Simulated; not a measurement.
Isolated molecules relaxed with PBE0-D4/def2-TZVP; ΔE leaves out vibrations. CCSD(T)/CBS adds triple-zeta CCSD(T) − MP2 to the extrapolated MP2 energy (def2 sets, frozen cores). DFT in def2-TZVPP. HSE06 is defined as in plane-wave codes. For Ge outer-core shells are correlated without core-valence functions, which leaves a few kJ/mol of doubt a bond. Scalar relativity is left out up to krypton. One conformer a species, not always the lowest.

Reaction (ligand exchange at the Si–C bond): `F[SiH2]C#[C][GeH3]` + `O[SiH2]O` → `O[SiH2]O[SiH2]F` + `C#[C][GeH3]`

Question: Is it downhill or uphill in electronic energy at CCSD(T)/CBS, and by how much? (Best estimate.)

Answer: The calculation gave: Downhill: ΔE = -0.90 eV.

Question: What do these levels give: HSE06-D4, ωB97M-V, LC-ωPBE, MP2/def2-SVP, HF/def2-TZVPP, HF/CBS(def2)? (An estimate is asked.)

Answer: the program gave: HSE06-D4 -0.82, ωB97M-V -0.91, LC-ωPBE -0.89, MP2/def2-SVP -0.85, HF/def2-TZVPP -1.06, HF/CBS(def2) -1.09 eV.

Largest T1 diagnostic among the species: 0.012.

From BLYP to BHLYP (50 % exact exchange), in def2-TZVPP and without D4, ΔE moves by −0.15 eV. At CCSD(T), def2-SVP lies +0.04 eV from the extrapolated value and def2-TZVPP +0.01 eV.

Wall times of runs on species here (7 to 10 atoms): HSE06-D4/def2-TZVPP single point, 1.9 s on 2 threads; PBE0-D4/def2-TZVP vibrational analysis (4 runs), 27 s to 9 min each on 2 to 4 threads. The processor was Arm Neoverse V1 (where recorded). Some hosts were shared, so the times are rough. The program was a development build.
